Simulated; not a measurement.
Neutral americium, configuration [Rn] 5f7 7s2. All-electron calculation, non-relativistic Kohn-Sham, PBE, spin-polarised, spherical densities, point nucleus; open shells are filled with parallel spins first (spin-orbit coupling, left out, can overturn this in heavy ions); relativity is left out, which matters for an element this heavy. Program: a radial shooting solver on a logarithmic mesh with Libxc functionals.

Unscreened Slater integrals over Kohn-Sham orbitals (eV). They are taken over the spin-up orbitals.

\begin{tabular}{lr}
integral & value \\ \hline
F0(7s,7s) & 5.1945 \\
F0(7s,5f) & 6.6892 \\
G3(7s,5f) & 0.22886 \\
F0(7s,6p) & 6.4960 \\
G1(7s,6p) & 0.38215 \\
F0(7s,6s) & 6.5606 \\
G0(7s,6s) & 0.21674 \\
F0(5f,5f) & 20.877 \\
F2(5f,5f) & 10.359 \\
F4(5f,5f) & 6.7532 \\
F6(5f,5f) & 4.9539 \\
F0(5f,6p) & 15.484 \\
F2(5f,6p) & 6.4436 \\
G2(5f,6p) & 3.8261 \\
G4(5f,6p) & 2.8757 \\
F0(5f,6s) & 16.899 \\
G3(5f,6s) & 4.1586 \\
F0(6p,6p) & 13.391 \\
F2(6p,6p) & 7.3176 \\
F0(6p,6s) & 14.158 \\
G1(6p,6s) & 9.7051 \\
F0(6s,6s) & 15.112 \\
\end{tabular}

Derived for the open shells (J is the average intra-shell exchange parameter used in DFT+U). 5f: F4/F2 = 0.652, F6/F2 = 0.478, J = (286 F2 + 195 F4 + 250 F6)/6435 = 0.8575 eV.

The run behind this took 0.36 s on one thread (processor not recorded).
